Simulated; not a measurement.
Reactions of FGeH₆NOSi (`O[SiH](F)[NH][GeH3]`).

Program: an electronic-structure code. Geometries: PBE0-D4/def2-TZVP. ΔE: electronic, gas phase. CCSD(T)/CBS is the MP2 limit (def2-TZVPP, def2-QZVPP) plus CCSD(T) − MP2 in def2-TZVPP, frozen cores. This one scheme is used for every species. Functionals use def2-TZVPP. No spin–orbit coupling; open shells (•) take unrestricted orbitals. For Ge outer-core shells are correlated without core-valence functions, which leaves a few kJ/mol of doubt a bond. Scalar relativity is left out up to krypton. One conformer a species, not always the lowest.

| reaction | CCSD(T)/CBS(def2) (kJ/mol) |
| --- | --- |
| `O[SiH](F)[NH][GeH3]` + dichlorosilane → `O[SiH](F)[SiH](Cl)Cl` + `[NH2][GeH3]` | ? |
| `O[SiH](F)[NH][GeH3]` + `[NH2][GeH2][OH]` → `[OH][GeH2][NH][SiH](O)F` + `[NH2][GeH3]` | -15 |
| `O[SiH](F)[NH][GeH3]` + H–F → `F[SiH](F)[NH][GeH3]` + H₂O | -43 |
| `O[SiH](F)[NH][GeH3]` → `[NH2][GeH3]` + `O[Si]F` | ? |
| `O[SiH](F)[NH][GeH3]` + HCl → `F[SiH](Cl)[NH][GeH3]` + H₂O | 5 |
| `O[SiH](F)[NH][GeH3]` → `[GeH3]`• + `[NH][SiH](O)F`• | ? |
| `O[SiH](F)[NH][GeH3]` + `[OH][GeH3]` → `O[SiH](F)[O][GeH3]` + `[NH2][GeH3]` | -55 |
| `O[SiH](F)[NH][GeH3]` + H₂S → `[SH][GeH3]` + `N[SiH](O)F` | -33 |
| `O[SiH](F)[NH][GeH3]` + `CC(O)=S` → `CC(=S)[O][GeH3]` + `N[SiH](O)F` | 11 |
| `O[SiH](F)[NH][GeH3]` + `C[NH][GeH3]` → `C[N]([GeH3])[SiH](O)F` + `[NH2][GeH3]` | -1 |

Q: Fill in the missing values. (An estimate is asked.)

A: Computed: `O[SiH](F)[NH][GeH3]` + dichlorosilane → `O[SiH](F)[SiH](Cl)Cl` + `[NH2][GeH3]`: +102.3 kJ/mol; `O[SiH](F)[NH][GeH3]` → `[NH2][GeH3]` + `O[Si]F`: +225.7 kJ/mol; `O[SiH](F)[NH][GeH3]` → `[GeH3]`• + `[NH][SiH](O)F`•: +423.4 kJ/mol.

Largest T1 diagnostic: 0.017, for `CC(O)=S`.

Wall times of runs on species here (2 to 14 atoms): PBE0-D4/def2-TZVPP single point (23 runs), 0.15 to 17 s each on 2 to 4 threads, plus one NVIDIA H100 GPU for 2 of the runs; PBE0-D4/def2-TZVP vibrational analysis (18 runs), 0.8 s to 4.2 min each on 2 to 4 threads, plus one NVIDIA H100 GPU for one of the runs. They ran on various AMD EPYC, Arm Neoverse and Intel Xeon processors (where recorded). Some hosts and some GPUs were shared, and the program was a development build.
